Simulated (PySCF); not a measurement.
C6H13, charge +1, singlet, geometry from GFN2-xTB (a state made from the parent by changing its charge); DF-HF/def2-SVP (PySCF).

PySCF was given this input:
```python
from pyscf import gto, scf

mol = gto.M(
    atom='''
C    -2.685538    0.327472    0.074891
C    -1.407927    0.385069   -0.626754
C    -0.442598   -0.672735   -0.609715
C     0.201686    0.235090    0.503844
C     1.678578    0.520590    0.206641
C     2.516767   -0.746113    0.310227
H    -2.708402   -0.418076    0.866744
H    -3.418940    0.020979   -0.682035
H    -3.022973    1.294269    0.444776
H    -1.250557    1.211060   -1.313219
H     0.201879   -0.770171   -1.475906
H    -0.768642   -1.635426   -0.232993
H     0.051037   -0.264515    1.461451
H    -0.290437    1.223694    0.607116
H     1.787640    0.964506   -0.783639
H     2.034034    1.249824    0.936905
H     2.234656   -1.484165   -0.435311
H     2.422710   -1.193132    1.296313
H     3.562188   -0.495088    0.154993
''',
    basis='def2-svp',
    charge=1,
    spin=0,
    verbose=4,
)

mf = scf.RHF(mol)
mf = mf.density_fit(auxbasis='def2-universal-jkfit')
mf.kernel()
```

It wrote (shortened):

```
PySCF version 2.14.0

[INPUT] verbose = 4
[INPUT] num. atoms = 19
[INPUT] num. electrons = 48
[INPUT] charge = 1
[INPUT] spin (= nelec alpha-beta = 2S) = 0
[INPUT] symmetry False subgroup None
[INPUT] Mole.unit = angstrom
[INPUT] Symbol           X                Y                Z      unit          X                Y                Z       unit  Magmom
[INPUT]  1 C     -2.685538000000   0.327472000000   0.074891000000 AA   -5.074931317112   0.618832393464   0.141523479195 Bohr   0.0
[INPUT]  2 C     -1.407927000000   0.385069000000  -0.626754000000 AA   -2.660596433381   0.727674949060  -1.184393407476 Bohr   0.0
[INPUT]  3 C     -0.442598000000  -0.672735000000  -0.609715000000 AA   -0.836389003280  -1.271284904409  -1.152194364039 Bohr   0.0
[INPUT]  4 C      0.201686000000   0.235090000000   0.503844000000 AA    0.381131303159   0.444255714624   0.952127169505 Bohr   0.0
[INPUT]  5 C      1.678578000000   0.520590000000   0.206641000000 AA    3.172052698720   0.983772523187   0.390494896106 Bohr   0.0
[INPUT]  6 C      2.516767000000  -0.746113000000   0.310227000000 AA    4.756000349343  -1.409949227978   0.586244066445 Bohr   0.0
[INPUT]  7 H     -2.708402000000  -0.418076000000   0.866744000000 AA   -5.118138015224  -0.790049139254   1.637908780110 Bohr   0.0
[INPUT]  8 H     -3.418940000000   0.020979000000  -0.682035000000 AA   -6.460860236320   0.039644564367  -1.288859357368 Bohr   0.0
[INPUT]  9 H     -3.022973000000   1.294269000000   0.444776000000 AA   -5.712591051955   2.445813941515   0.840504826780 Bohr   0.0
[INPUT] 10 H     -1.250557000000   1.211060000000  -1.313219000000 AA   -2.363210233158   2.288571720416  -2.481624251575 Bohr   0.0
[INPUT] 11 H      0.201879000000  -0.770171000000  -1.475906000000 AA    0.381496020301  -1.455412259082  -2.789058125602 Bohr   0.0
[INPUT] 12 H     -0.768642000000  -1.635426000000  -0.232993000000 AA   -1.452522867838  -3.090507236993  -0.440292958941 Bohr   0.0
[INPUT] 13 H      0.051037000000  -0.264515000000   1.461451000000 AA    0.096445952219  -0.499860905839   2.761742134472 Bohr   0.0
[INPUT] 14 H     -0.290437000000   1.223694000000   0.607116000000 AA   -0.548846386440   2.312446520274   1.147282965841 Bohr   0.0
[INPUT] 15 H      1.787640000000   0.964506000000  -0.783639000000 AA    3.378150009317   1.822652185500  -1.480863090528 Bohr   0.0
[INPUT] 16 H      2.034034000000   1.249824000000   0.936905000000 AA    3.843767188054   2.361825063908   1.770493854736 Bohr   0.0
[INPUT] 17 H      2.234656000000  -1.484165000000  -0.435311000000 AA    4.222887822616  -2.804665373665  -0.822618569011 Bohr   0.0
[INPUT] 18 H      2.422710000000  -1.193132000000   1.296313000000 AA    4.578258379245  -2.254692710455   2.449676541713 Bohr   0.0
[INPUT] 19 H      3.562188000000  -0.495088000000   0.154993000000 AA    6.731559724212  -0.935580727559   0.292894321225 Bohr   0.0

nuclear repulsion = 248.095217707013
number of shells = 75
number of NR pGTOs = 235
number of NR cGTOs = 149
basis = def2-svp
ecp = {}

******** <class 'pyscf.df.df_jk.DFRHF'> ********
method = DFRHF
initial guess = minao
damping factor = 0
level_shift factor = 0
DIIS = <class 'pyscf.scf.diis.CDIIS'>
diis_start_cycle = 1
diis_space = 8
diis_damp = 0
SCF conv_tol = 1e-09
SCF conv_tol_grad = None
SCF max_cycles = 50
direct_scf = False
Set gradient conv threshold to 3.16228e-05
Initial guess from minao.
******** <class 'pyscf.df.df.DF'> ********
auxbasis = def2-universal-jkfit
init E= -235.703467048609
  HOMO = -0.325902147035184  LUMO = 0.00409954333842633  gap/eV = 8.97980
cycle= 1 E= -234.191853554034  delta_E= 1.51  |g|= 0.597  |ddm|= 3.87
  HOMO = -0.657987318239747  LUMO = -0.220957322718502  gap/eV = 11.89219
cycle= 2 E= -234.301643296996  delta_E= -0.11  |g|= 0.242  |ddm|= 1.05
  HOMO = -0.627612674682252  LUMO = -0.0986598867982265  gap/eV = 14.39354
cycle= 3 E= -234.317735606256  delta_E= -0.0161  |g|= 0.0629  |ddm|= 0.31
  HOMO = -0.631548082371878  LUMO = -0.103588179386385  gap/eV = 14.36652
cycle= 4 E= -234.319319431469  delta_E= -0.00158  |g|= 0.0106  |ddm|= 0.129
  HOMO = -0.633306608630716  LUMO = -0.104240301810361  gap/eV = 14.39663
cycle= 5 E= -234.319378762982  delta_E= -5.93e-05  |g|= 0.0042  |ddm|= 0.0214
  HOMO = -0.633162458849936  LUMO = -0.10404697462052  gap/eV = 14.39797
cycle= 6 E= -234.319391746245  delta_E= -1.3e-05  |g|= 0.00135  |ddm|= 0.011
  HOMO = -0.633204960692035  LUMO = -0.103903754056793  gap/eV = 14.40302
cycle= 7 E= -234.319393370073  delta_E= -1.62e-06  |g|= 0.000333  |ddm|= 0.00482
  HOMO = -0.633201129300359  LUMO = -0.103882379390198  gap/eV = 14.40350
cycle= 8 E= -234.319393482248  delta_E= -1.12e-07  |g|= 0.000137  |ddm|= 0.0011
  HOMO = -0.633187415744335  LUMO = -0.103896504437216  gap/eV = 14.40274
cycle= 9 E= -234.319393496128  delta_E= -1.39e-08  |g|= 4.56e-05  |ddm|= 0.000378
  HOMO = -0.633189180631163  LUMO = -0.10389644204214  gap/eV = 14.40279
cycle= 10 E= -234.319393498293  delta_E= -2.16e-09  |g|= 1.79e-05  |ddm|= 0.000132
  HOMO = -0.63318715899524  LUMO = -0.103898847746859  gap/eV = 14.40267
cycle= 11 E= -234.319393498557  delta_E= -2.64e-10  |g|= 5.1e-06  |ddm|= 5.2e-05
  HOMO = -0.633187859778326  LUMO = -0.103898807483584  gap/eV = 14.40269
Extra cycle  E= -234.319393498577  delta_E= -2.02e-11  |g|= 2.72e-06  |ddm|= 8.78e-06
converged SCF energy = -234.319393498577
```
